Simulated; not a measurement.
Values are calculated unless marked as measured or tabulated.
All-electron atom: Se I in [Ar] 3d10 4s1.5 4p4 4d0.5 (fractional occupations, a model configuration). Level of theory: scalar-relativistic Kohn-Sham, PBE, spin-polarised, spherical densities, finite nucleus; open shells are filled with parallel spins first; Fermi nuclear charge, rms radius 4.14 fm (a radial shooting solver on a logarithmic mesh with Libxc functionals).

Unscreened Slater integrals over Kohn-Sham orbitals (cm^-1). They are taken over the spin-up orbitals.

integral    value
F0(4d,4d)   16027
F2(4d,4d)  7652.7
F4(4d,4d)  4880.5
F0(4d,4p)   22601
F2(4d,4p)  3051.2
G1(4d,4p)  2109.6
G3(4d,4p)  1217.4
F0(4d,4s)   22737
G2(4d,4s)  982.25
F0(4d,3d)   22978
F2(4d,3d)  523.80
F4(4d,3d)  137.68
G0(4d,3d)  120.67
G2(4d,3d)  117.13
G4(4d,3d)  83.706
F0(4p,4p)   91925
F2(4p,4p)   47780
F0(4p,4s)  100550
G1(4p,4s)   65784
F0(4p,3d)  120450
F2(4p,3d)   23584
G1(4p,3d)  8071.7
G3(4p,3d)  7246.4
F0(4s,4s)  112400
F0(4s,3d)  143620
G2(4s,3d)   12577
F0(3d,3d)  320090
F2(3d,3d)  151740
F4(3d,3d)   95145

Derived for the open shells (J is the average intra-shell exchange parameter used in DFT+U). 4p: J = F2/5 = 9556 cm^-1; in LS coupling 1D lies 6 F2/25 = 11470 cm^-1 above 3P. 4d: Racah B = F2/49 - 5 F4/441 = 100.8 cm^-1, C = 35 F4/441 = 387.3 cm^-1, C/B = 3.84, F4/F2 = 0.638, J = (F2 + F4)/14 = 895.2 cm^-1.

Timing: the run behind this took 0.46 s (wall time) on one thread (processor not recorded).
